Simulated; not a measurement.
All-electron atom: Zr III in [Kr] 4d2.

All-electron calculation, Dirac Kohn-Sham, PBE, spin-unpolarised, spherical densities, finite nucleus; open shells fill j = l - 1/2 first; Fermi nuclear charge, rms radius 4.2694 fm. Program: a radial shooting solver on a logarithmic mesh with Libxc functionals.

Energy parts (hartree):
total: -3598.18314
kinetic: 3718.38118
electron-nucleus: -8663.41598
Hartree: 1460.61313
exchange-correlation: -113.76147

Orbitals (lengths in bohr, moments of r in powers of bohr; r(max) is where P^2 peaks):
| orbital | occ. | eigenvalue (hartree) | <r^2> | r(max) | small-component weight |
|---|---|---|---|---|---|
| 1s1/2 | 2 | -655.2920 | 0.001853 | 0.02414 | 2.12e-02 |
| 2s1/2 | 2 | -91.23854 | 0.03111 | 0.1371 | 4.31e-03 |
| 2p1/2 | 2 | -83.56464 | 0.02360 | 0.1070 | 4.31e-03 |
| 2p3/2 | 4 | -80.40934 | 0.02498 | 0.1106 | 4.18e-03 |
| 3s1/2 | 2 | -15.39867 | 0.2409 | 0.4084 | 1.12e-03 |
| 3p1/2 | 2 | -12.54166 | 0.2414 | 0.3963 | 1.07e-03 |
| 3p3/2 | 4 | -12.03933 | 0.2524 | 0.4054 | 1.03e-03 |
| 3d3/2 | 4 | -7.00302 | 0.2455 | 0.3459 | 9.16e-04 |
| 3d5/2 | 6 | -6.91125 | 0.2493 | 0.3486 | 9.06e-04 |
| 4s1/2 | 2 | -2.53198 | 1.667 | 1.079 | 2.35e-04 |
| 4p1/2 | 2 | -1.76626 | 2.069 | 1.163 | 1.93e-04 |
| 4p3/2 | 4 | -1.70089 | 2.162 | 1.189 | 1.86e-04 |
| 4d3/2 | 2 | -0.63773 | 4.778 | 1.555 | 9.22e-05 |
| 4d5/2 | 0 | -0.63204 | 4.851 | 1.567 | 9.09e-05 |

The highest occupied level is 4d3/2 at -17.354 eV. The electron density at the nucleus is 7.473e+04 e/bohr^3. Summed over all electrons, <r^2> = 30.34 bohr^2, which gives a Langevin (diamagnetic) susceptibility term of -24 x 10^-6 cm^3/mol.

The calculation behind this needed 0.16 s of wall time on one thread (processor not recorded).
